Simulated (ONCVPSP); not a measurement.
## Fe: ONCV pseudisation with PBEsol, scalar-relativistic reference atom.

iron, optimised norm-conserving Vanderbilt (ONCV), made with ONCVPSP 4.0.1 (PBEsol, scalar-relativistic). Core [Ar], reference 3d6 4s1 (charge +1). Waves: 4s: rc 2.15 bohr, ncon 3, nbas 7, qcut 3 1/bohr, 2 projectors, debl 4 Ha; p scattering state at 0.11 Ha: rc 1.65 bohr, ncon 3, nbas 6, qcut 6 1/bohr, 1 projector; 3d: rc 1.00 bohr, ncon 4, nbas 8, qcut 13.5 1/bohr, 3 projectors, debl 1.9 Ha. Local part: polynomial inside 0.75 bohr (lpopt 4, dvloc0 0 Ha). Core correction: none.

All-electron outer shells of the reference configuration (PBEsol, scalar-relativistic, ld1.x):

```json
{"shell": "3p", "level (eV)": "-68.47", "outermost node (bohr)": "0.30", "outermost maximum (bohr)": "0.72"}
{"shell": "3d", "level (eV)": "-15.98", "outermost node (bohr)": "–", "outermost maximum (bohr)": "0.71"}
{"shell": "4s", "level (eV)": "-12.33", "outermost node (bohr)": "1.00", "outermost maximum (bohr)": "2.29"}
```

Does the generator finish with these settings?

No. ONCVPSP 4.0.1 stopped with "ERROR pspot: first pseudo wave function has node, program will stop": the optimised pseudo-wave of the first projector has a node, so the radial equation cannot be inverted for a potential. It happened in the p channel.

Time and hardware: the ONCVPSP run behind this lasted 0.62 s of wall time on one thread (processor not recorded).
